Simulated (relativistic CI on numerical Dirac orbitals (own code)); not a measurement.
Electric-dipole lines of Lr61+

These numbers are calculated, not measured: Dirac-Coulomb-Breit CI, separate exchange-only KLI orbitals for each configuration, model QED, unscaled Slater integrals (own radial code, finite nucleus).

Configurations in the expansion (outside the closed core [Ar] 3d10): 4s2 4p6 4d6, 4s2 4p6 4d5 4f, 4s2 4p5 4d7, 4s2 4p4 4d8, 4s 4p6 4d7, 4s 4p6 4d6 4f, 4p6 4d8, 4s2 4p6 4d5 5s, 4s 4p5 4d8, 4s2 4p6 4d5 5d, 4s2 4p4 4d7 5s, 4s2 4p6 4d4 5s2, 4s2 4p6 4d5 6s, 4s 4p6 4d6 5s, 4p6 4d7 5s, 4s 4p6 4d5 5s2. Levels of other configurations are missing.

```tsv
λ vac (nm)	Lower	Upper	A (s⁻¹)	gf	Branching (%)
2.4957	4s2 4p6 4d6 3P_2 [2]	4s2 4p6 4d5 4f 3D°_1 [172]	1.20e+12	3.35e-01	12.2
2.5178	4s2 4p6 4d6 3P_2 [2]	4s2 4p5 4d7 3P°_1 [167]	1.25e+12	3.57e-01	44.8
2.5294	4s2 4p6 4d6 3F_4 [1]	4s2 4p6 4d5 4f 3F°_3 [155]	1.45e+12	9.75e-01	56.5
2.5449	4s2 4p6 4d6 3F_4 [1]	4s2 4p6 4d5 4f 3D°_3 [147]	4.72e+12	3.21e+00	52.0
2.5475	4s2 4p6 4d6 3P_2 [2]	4s2 4p6 4d5 4f 3D°_1 [157]	2.38e+12	6.96e-01	76.3
2.5531	4s2 4p6 4d6 3F_4 [1]	4s2 4p6 4d5 4f 3G°_4 [145]	1.78e+12	1.56e+00	89.9
2.5542	4s2 4p6 4d6 3P_2 [2]	4s2 4p6 4d5 4f 3P°_1 [156]	6.55e+12	1.92e+00	93.9
2.5542	4s2 4p6 4d6 3F_4 [1]	4s2 4p5 4d7 5G°_5 [144]	3.33e+11	3.58e-01	30.9
2.5543	4s2 4p6 4d6 3P_2 [2]	4s2 4p6 4d5 4f 3F°_3 [155]	9.24e+11	6.33e-01	36.0
2.5584	4s2 4p6 4d6 3P_2 [2]	4s2 4p6 4d5 4f 3D°_2 [152]	7.76e+11	3.81e-01	71.6
2.5596	4s2 4p6 4d6 3P_0 [3]	4s2 4p6 4d5 4f 3D°_1 [172]	8.50e+12	2.50e+00	86.6
2.5614	4s2 4p6 4d6 3F_4 [1]	4s2 4p6 4d5 4f 3F°_4 [143]	8.45e+12	7.48e+00	99.2
2.5671	4s2 4p6 4d6 3F_4 [1]	4s2 4p6 4d5 4f 3D°_3 [141]	1.66e+12	1.15e+00	41.7
2.5689	4s2 4p6 4d6 3F_4 [1]	4s2 4p6 4d5 4f 3D°_3 [139]	3.01e+12	2.08e+00	58.1
2.5701	4s2 4p6 4d6 3P_2 [2]	4s2 4p6 4d5 4f 3D°_3 [147]	4.31e+12	2.98e+00	47.4
2.5734	4s2 4p6 4d6 3P_2 [2]	4s2 4p6 4d5 4f 3D°_2 [146]	5.48e+12	2.72e+00	99.1
2.5848	4s2 4p6 4d6 3F_4 [1]	4s2 4p6 4d5 4f 3F°_4 [136]	6.74e+11	6.08e-01	55.0
2.5882	4s2 4p6 4d6 3P_2 [2]	4s2 4p6 4d5 4f 3P°_2 [142]	2.05e+12	1.03e+00	91.6
2.5928	4s2 4p6 4d6 3P_2 [2]	4s2 4p6 4d5 4f 3D°_3 [141]	2.21e+12	1.56e+00	55.6
2.5946	4s2 4p6 4d6 3P_2 [2]	4s2 4p6 4d5 4f 3D°_3 [139]	2.11e+12	1.49e+00	40.8
2.5951	4s2 4p6 4d6 3F_4 [1]	4s2 4p6 4d5 4f 3G°_5 [133]	3.07e+12	3.40e+00	96.8
2.6041	4s2 4p6 4d6 3F_4 [1]	4s2 4p6 4d5 4f 3G°_5 [131]	4.33e+12	4.85e+00	96.9
2.6083	4s2 4p6 4d6 3P_2 [2]	4s2 4p6 4d5 4f 3F°_2 [137]	9.15e+11	4.67e-01	74.8
2.6190	4s2 4p6 4d6 3F_4 [1]	4s2 4p6 4d5 4f 3G°_5 [128]	8.66e+11	9.80e-01	91.0
3.0453	4s2 4p6 4d6 3G_5 [7]	4s2 4p5 4d7 3G°_4 [181]	6.67e+11	8.35e-01	69.9
3.0548	4s2 4p6 4d6 3H_6 [8]	4s2 4p5 4d7 3G°_5 [180]	9.41e+11	1.45e+00	91.9
3.0876	4s2 4p6 4d6 3F_4 [1]	4s2 4p5 4d7 3D°_3 [54]	5.45e+11	5.46e-01	85.5
3.1061	4s2 4p6 4d6 5D_3 [4]	4s2 4p5 4d7 5P°_2 [163]	6.36e+11	4.60e-01	67.7
3.1087	4s2 4p6 4d6 3F_4 [1]	4s2 4p5 4d7 3F°_4 [52]	4.45e+11	5.80e-01	91.9
3.1093	4s2 4p6 4d6 3H_6 [8]	4s2 4p5 4d7 3H°_6 [173]	8.41e+11	1.58e+00	96.5
3.1140	4s2 4p6 4d6 5D_3 [4]	4s2 4p6 4d5 4f 3D°_3 [162]	5.05e+11	5.14e-01	79.3
3.1255	4s2 4p6 4d6 3G_5 [7]	4s2 4p5 4d7 3H°_5 [170]	7.72e+11	1.24e+00	81.8
3.1272	4s2 4p6 4d6 5D_1 [6]	4s2 4p6 4d5 4f 3D°_2 [164]	6.82e+11	5.00e-01	51.7
3.1310	4s2 4p6 4d6 5D_4 [5]	4s2 4p5 4d7 5D°_4 [159]	6.77e+11	8.95e-01	69.3
3.1378	4s2 4p6 4d6 3P_2 [2]	4s2 4p5 4d7 3P°_2 [53]	5.74e+11	4.24e-01	94.5
3.1658	4s2 4p6 4d6 5D_3 [4]	4s2 4p5 4d7 5F°_4 [150]	4.47e+11	6.04e-01	55.5
3.1944	4s2 4p6 4d6 5D_4 [5]	4s2 4p5 4d7 5G°_5 [144]	6.65e+11	1.12e+00	61.7
3.1961	4s2 4p6 4d6 3F_4 [1]	4s2 4p5 4d7 3G°_5 [48]	5.75e+11	9.69e-01	95.9
3.2030	4s2 4p6 4d6 1G_4 [13]	4s2 4p5 4d7 3G°_5 [175]	4.63e+11	7.83e-01	75.2
3.2238	4s2 4p6 4d6 3G_5 [7]	4s2 4p5 4d7 3H°_6 [148]	6.29e+11	1.27e+00	98.2
3.2354	4s2 4p6 4d6 3P_2 [2]	4s2 4p5 4d7 3D°_3 [49]	3.13e+11	3.44e-01	88.5
3.2382	4s2 4p6 4d6 5D_3 [4]	4s2 4p6 4d5 4f 3F°_4 [136]	3.83e+11	5.42e-01	31.3
3.2861	4s2 4p6 4d6 3G_5 [7]	4s2 4p6 4d5 4f 3H°_6 [138]	3.19e+11	6.70e-01	89.8
3.2986	4s2 4p6 4d6 3H_6 [8]	4s2 4p6 4d5 4f 3I°_7 [135]	7.34e+11	1.80e+00	99.9
3.3569	4s2 4p6 4d6 3F_4 [1]	4s2 4p6 4d5 4f 3G°_5 [43]	2.33e+11	4.33e-01	96.9
```

Terms are leading LS components. Brackets give the number of a level in order of energy, since labels repeat. The list gives strong lines, with weight on those to low levels, without lines whose two gauges differ by over a factor of 2.5, among the lowest 200 of 2774 levels, so that lines to higher ones, which can be the strongest, are missing. Levels whose partners in the same complex of configurations lie outside the list can be far off, and so can their lines. Rates are taken at the computed energies, electric ones in the length gauge.

At this charge energies of transitions that change n are usually good to better than 1 %, and those within a shell (Δn = 0) to a few per cent.

LS names give the leading component of a level, which can be under half, so a name can repeat, a term be missing and a line seem to break the LS rules.

Cost: the calculation behind this needed 1.8 s on one thread (processor not recorded).
